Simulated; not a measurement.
One start relaxed at several levels (unnamed code in def2-TZVP; the program runs unrestricted): [H6NSi2]+, multiplicity 3.

```xyz
9

Si     1.7129    -0.3576    -0.3176
N      0.3143     0.3849     0.2947
Si    -1.5058     0.0955     0.1168
H      1.4762    -1.5591    -1.1075
H      2.9426     0.1266     0.0587
H      0.4581     1.2253     0.8771
H     -1.7337    -0.9869     0.9678
H     -1.6077    -0.2827    -1.3357
H     -2.0569     1.3541     0.4459
```
Charge +1, spin multiplicity 3.

Bonds are judged by distance (1.2 times the sum of covalent radii, 1.32 for bridging hydrogen, 1.5 where pieces are held stiffly; atoms across a flat four-ring of two O, N, S or halogen bridges, and doubly bridged s-block atoms, are not joined).

The multiplicity alone is fixed; the levels may sit in different spatial states.

```json
[
 {"level": "PBE", "first stationary point": "minimum", "lowering from it (kcal/mol)": "0.0", "final structure": "same bonds", "point group": "Cs", "N–Si bonds (Å)": "1.803 to 1.806", "N–H bonds (Å)": "1.033", "Si–H bonds (Å)": "1.480 to 1.510", "lowest mode (cm⁻¹)": "55", "rough cost (core-s, shared machine)": "200"},
 {"level": "r2SCAN", "first stationary point": "minimum", "lowering from it (kcal/mol)": "0.0", "final structure": "same bonds", "point group": "Cs", "N–Si bonds (Å)": "1.807 to 1.809", "N–H bonds (Å)": "1.026", "Si–H bonds (Å)": "1.470 to 1.493", "lowest mode (cm⁻¹)": "36", "rough cost (core-s, shared machine)": "400"},
 {"level": "B3LYP (VWN5)", "first stationary point": "minimum", "lowering from it (kcal/mol)": "0.0", "final structure": "same bonds", "point group": "Cs", "N–Si bonds (Å)": "1.823 to 1.826", "N–H bonds (Å)": "1.026", "Si–H bonds (Å)": "1.467 to 1.490", "lowest mode (cm⁻¹)": "42", "rough cost (core-s, shared machine)": "300"},
 {"level": "PBE0", "first stationary point": "minimum", "lowering from it (kcal/mol)": "0.0", "final structure": "same bonds", "point group": "Cs", "N–Si bonds (Å)": "1.817 to 1.820", "N–H bonds (Å)": "1.025", "Si–H bonds (Å)": "1.472 to 1.491", "lowest mode (cm⁻¹)": "35", "rough cost (core-s, shared machine)": "300"}
]
```

PBE: At this level the state lies 59.1 kcal/mol above the end found at multiplicity 1.
PBE: At the end point <S²> = 2.00.
r2SCAN: At this level the state lies 57.5 kcal/mol above the end found at multiplicity 1.
r2SCAN, B3LYP (VWN5), PBE0: At the end point <S²> = 2.01.
B3LYP (VWN5): At this level the state lies 62.3 kcal/mol above the end found at multiplicity 1.
PBE0: At this level the state lies 61.0 kcal/mol above the end found at multiplicity 1.
